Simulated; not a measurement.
Reaction (substitution at a C–N bond): `COCN` + `CC(=O)O` → `COCOC(C)=O` + NH₃

Computed with an electronic-structure code on PBE0-D4/def2-TZVP structures; ΔE is electronic, products minus reactants. CCSD(T)/CBS is the MP2 limit (def2-TZVPP, def2-QZVPP) plus CCSD(T) − MP2 in def2-TZVPP, frozen cores. This one scheme is used for every species. DFT in def2-TZVPP. One conformer a species, not always the lowest.

| level | ΔE (kcal/mol) |
| --- | --- |
| ωB97X-V | 1.3 |
| MP2/def2-TZVPP | 1.3 |

Question: What does CCSD(T)/CBS give? (Best estimate.)

Answer: Computed: +0.9 kcal/mol. The listed levels differ from it by 0.4, 0.4 kcal/mol.

Largest T1 diagnostic among the species: 0.015.

In def2-TZVPP, CCSD(T) changes the Hartree–Fock value by −1.3 kcal/mol (the triples alone add −0.5 kcal/mol) and MP2 changes it by −0.8 kcal/mol. The D4 term adds −1.4 kcal/mol with B3LYP and −0.9 kcal/mol with PBE0; it sums over pairs of atoms, weighted by their polarisabilities, and B3LYP, whose exchange is more repulsive, gets the larger term.

B3LYP here is the variant with VWN-RPA as its local correlation; programs differ in this.

CCSD(T)/CBS has its own doubt, a few kJ/mol and more with outer-core shells, so smaller differences from it don't rank the levels.

Wall-clock times of runs on species here: CCSD(T)/def2-QZVPP single point (2 runs), 10 to 47 s each. They ran on 2 threads of AMD EPYC 7R13, plus one NVIDIA H100 GPU for one of the runs. Shared hosts and GPUs; development build.
